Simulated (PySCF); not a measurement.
Constitutional and geometric isomers with formula C3H8Si. All species are isolated molecules in the gas phase. One relaxed conformer stands for each flexible species; it need not be the lowest. Strings in code marks are SMILES.

All values below come from ωB97X-D3(BJ)/def2-TZVP // PBE0-D3(BJ)/def2-TZVP in PySCF. All candidates: neutral, multiplicity 1. Delta-SCF ions had no search for a lower state. Excitations are Tamm–Dancoff values on a coarser integration grid. The basis has no diffuse functions, so Rydberg states are missing or too high.

| Item | Result |
|---|---|
| vertical ionisation energy (Delta-SCF) | 9.42 eV |
| HOMO | -9.56 eV |
| S1 excitation (TDA) | 7.38 eV |

Question: Say which member has these values.
A. `C[SiH]1CC1`
B. `C=CC[SiH3]` (C–C–C–Si torsion 106°)
C. `CCC=[SiH2]` (C–C–C–Si torsion 119°)
D. `C/C=C\[SiH3]`

Answer: B, `C=CC[SiH3]` (C–C–C–Si torsion 106°). The others give `CCC=[SiH2]` (C–C–C–Si torsion 119°): 8.18 eV, -8.39 eV, 5.30 eV; `C[SiH]1CC1`: 8.88 eV, -9.03 eV, 7.13 eV; `C/C=C\[SiH3]`: 9.72 eV, -9.89 eV, 6.97 eV
